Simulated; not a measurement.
Species: Np+. Configuration: [Rn] 5f5 6d1 (not the ground configuration).

Calculated with a radial shooting solver on a logarithmic mesh with Libxc functionals: Dirac Kohn-Sham, PBEsol, spin-unpolarised, spherical densities, finite nucleus; open shells fill j = l - 1/2 first; Fermi nuclear charge, rms radius 5.7436 fm.

Energy parts (hartree):
| part | energy |
|---|---|
| total | -28852.8016 |
| kinetic | 35483.4596 |
| electron-nucleus | -74600.0828 |
| Hartree | 10744.9795 |
| exchange-correlation | -481.1578 |

Orbitals (lengths in bohr, moments of r in powers of bohr; <r^-3> diverges for s and p1/2):
| orbital | occ. | eigenvalue (hartree) | <r^2> | <r> | <r^-3> |
|---|---|---|---|---|---|
| 1s1/2 | 2 | -4362.069 | 0.0002543 | 0.01345 | - |
| 2s1/2 | 2 | -818.1383 | 0.003739 | 0.05563 | - |
| 2p1/2 | 2 | -790.1438 | 0.002566 | 0.04495 | - |
| 2p3/2 | 4 | -641.8023 | 0.003730 | 0.05531 | 36740 |
| 3s1/2 | 2 | -207.2817 | 0.02419 | 0.1449 | - |
| 3p1/2 | 2 | -194.3363 | 0.02168 | 0.1359 | - |
| 3p3/2 | 4 | -160.0642 | 0.02779 | 0.1546 | 9154 |
| 3d3/2 | 4 | -139.2856 | 0.02082 | 0.1332 | 1631 |
| 3d5/2 | 6 | -132.3685 | 0.02244 | 0.1387 | 1247 |
| 4s1/2 | 2 | -53.16750 | 0.1119 | 0.3147 | - |
| 4p1/2 | 2 | -47.27675 | 0.1114 | 0.3126 | - |
| 4p3/2 | 4 | -38.28967 | 0.1387 | 0.3494 | 2429 |
| 4d3/2 | 4 | -28.83579 | 0.1377 | 0.3457 | 407.0 |
| 4d5/2 | 6 | -27.18747 | 0.1464 | 0.3567 | 302.7 |
| 4f5/2 | 6 | -14.75225 | 0.1392 | 0.3449 | 75.20 |
| 4f7/2 | 8 | -14.31867 | 0.1435 | 0.3503 | 70.28 |
| 5s1/2 | 2 | -11.90023 | 0.4783 | 0.6540 | - |
| 5p1/2 | 2 | -9.58707 | 0.5184 | 0.6793 | - |
| 5p3/2 | 4 | -7.43038 | 0.6467 | 0.7590 | 580.1 |
| 5d3/2 | 4 | -4.02960 | 0.8191 | 0.8489 | 80.41 |
| 5d5/2 | 6 | -3.71002 | 0.8751 | 0.8774 | 58.87 |
| 5f5/2 | 5 | -0.23284 | 2.933 | 1.504 | 5.886 |
| 5f7/2 | 0 | -0.20121 | 3.287 | 1.579 | 5.230 |
| 6s1/2 | 2 | -1.88978 | 2.375 | 1.457 | - |
| 6p1/2 | 2 | -1.23105 | 3.026 | 1.639 | - |
| 6p3/2 | 4 | -0.89768 | 4.065 | 1.898 | 84.54 |
| 6d3/2 | 1 | -0.23252 | 11.44 | 3.112 | 4.657 |
| 6d5/2 | 0 | -0.21483 | 12.82 | 3.294 | 3.171 |

The highest occupied level is 6d3/2 at -6.327 eV. The electron density at the nucleus is 6.745e+06 e/bohr^3. The density falls to 0.001 e/bohr^3 at r = 4.33 bohr.

The calculation behind this took 0.25 s of wall time on one thread (processor not recorded).
